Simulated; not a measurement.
Consider the cleavage of the Si–B bond: `CNB[SiH3]` + `CNC` → `CN(C)[SiH3]` + `BNC`.

Gas-phase electronic energies from the program, PBE0-D4/def2-TZVP geometries. CBS: MP2 limit from def2 TZ/QZ plus the TZ coupled-cluster correction, frozen cores. Each species was taken in one conformer, which may not be the lowest.

```tsv
species	MP2/def2-QZVPP energy (Eh)
`CNB[SiH3]`	-411.34648
`CNC`	-134.91716
`CN(C)[SiH3]`	-425.18377
`BNC`	-121.10536
```

(1) Work out ΔE.

Largest T1 diagnostic among the species: 0.014.

Results:

(1) ΔE = (-425.18377) + (-121.10536) − (-411.34648) − (-134.91716) = -0.02549 Eh = -66.9 kJ/mol. CCSD(T)/CBS gives -57.4 kJ/mol.

The D4 term adds −5.2 kJ/mol with B3LYP and −2.7 kJ/mol with PBE0; it sums over pairs of atoms, weighted by their polarisabilities, and B3LYP, whose exchange is more repulsive, gets the larger term. At CCSD(T), def2-SVP lies +6.1 kJ/mol from the extrapolated value and def2-TZVPP +0.7 kJ/mol. Leaving LDA and LC-ωPBE aside and taking each functional with its dispersion term where it has one, the values, not all of them listed here, spread over 22.6 kJ/mol, from BHLYP-D4 to PBE-D4. LDA lies −7.1 kJ/mol from PBE without D4.

B3LYP here is the variant with VWN-RPA as its local correlation; programs differ in this.

Wall times of runs on species here (9 to 13 atoms): PBE-D4/def2-TZVPP single point (4 runs), 0.9 to 4.1 s each; PBE0-D4/def2-TZVP vibrational analysis (4 runs), 28 s to 3.5 min each. They ran on 2 to 4 threads of various Arm Neoverse and Intel Xeon processors (where recorded). Some hosts were shared with other jobs. The program was a development build.
